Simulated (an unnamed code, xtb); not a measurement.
**Ranking isomers of C4H5BrO2**

9 gas-phase structures of C4H5BrO2, from a drawn sample of its isomers (lower ones may exist). Each was relaxed with GFN2-xTB; where two conformers were screened, the lower at r2SCAN-D4/def2-SVP is listed:

A. `C/C(Br)=C/C(=O)O`, a singlet
B. `O=C(O)/C=C/CBr`, a singlet
C. `BrC1=COCOC1`, a singlet
D. `O=C(O)C/C=C\Br`, a singlet
E. `BrCC1OC=CO1`, a singlet
F. `C=C(CBr)C(=O)O`, a singlet
G. `CC(=O)O/C=C/Br`, a singlet
H. `O=COC/C=C\Br`, a singlet
I. `COC(=O)/C=C\Br`, a singlet

Question: Which do you expect lowest at r2SCAN-D4/def2-SVP, and how would the others follow?

Answer: Calculated order at r2SCAN-D4/def2-SVP: B (0.0), F (1.8), A (1.9), D (7.2), G (42.5), I (55.0), H (74.0), C (116.4), E (134.7) kJ/mol. Less than 1 kcal/mol parts B and F; F and A, so the order within those pairs means little.

Energies above the lowest of each column, in kJ/mol; the last columns are at PBE-D3(BJ)/def2-SVP geometries and were run for some of them only (a dash: not run or not comparable):

```csv
structure,GFN2-xTB,HF/STO-3G,r2SCAN-D4/def2-SVP,PBE-D3(BJ)/def2-SVP,CCSD(T)/def2-SVP + ΔMP2/def2-TZVPP
B,15.2,92.6,0.0,3.1,0.9
F,16.8,96.9,1.8,5.4,0.0
A,0.0,86.4,1.9,0.0,6.2
D,10.6,91.5,7.2,7.4,7.2
G,9.1,64.3,42.5,42.8,52.4
I,31.9,87.2,55.0,53.9,–
H,51.1,116.8,74.0,–,–
C,10.7,0.0,116.4,–,–
E,26.1,7.6,134.7,–,–
```

CCSD(T)/def2-SVP + ΔMP2/def2-TZVPP puts F lowest of those it was run on, with B within 1 kcal/mol; GFN2-xTB picks A, HF/STO-3G picks C, PBE-D3(BJ)/def2-SVP picks A. CCSD(T)/def2-SVP + ΔMP2/def2-TZVPP orders those it was run on as F (0.0), B (0.9), A (6.2), D (7.2), G (52.4) kJ/mol. Less than 1 kcal/mol parts F and B; A and D, so the order within those pairs means little. Some further structures that were screened fall inside this span and aren't listed. Flexible structures stand in one conformer each, not always the lowest. D keeps a small imaginary mode. Frequencies (GFN2-xTB) were run for A, B, D, F, G alone. ΔMP2 is the change of the MP2 energy from the smaller to the larger basis.

Over these structures GFN2-xTB departs from r2SCAN-D4/def2-SVP by 35.7 kJ/mol on average once a common shift is removed. The r2SCAN-D4/def2-SVP energy: about 1.6 s on a shared host. (unnamed code, xtb 6.7.1.)

Hardware used for the timed runs behind this: 4 threads of Arm Neoverse V2. The machines were shared, and the unnamed code was a development build.
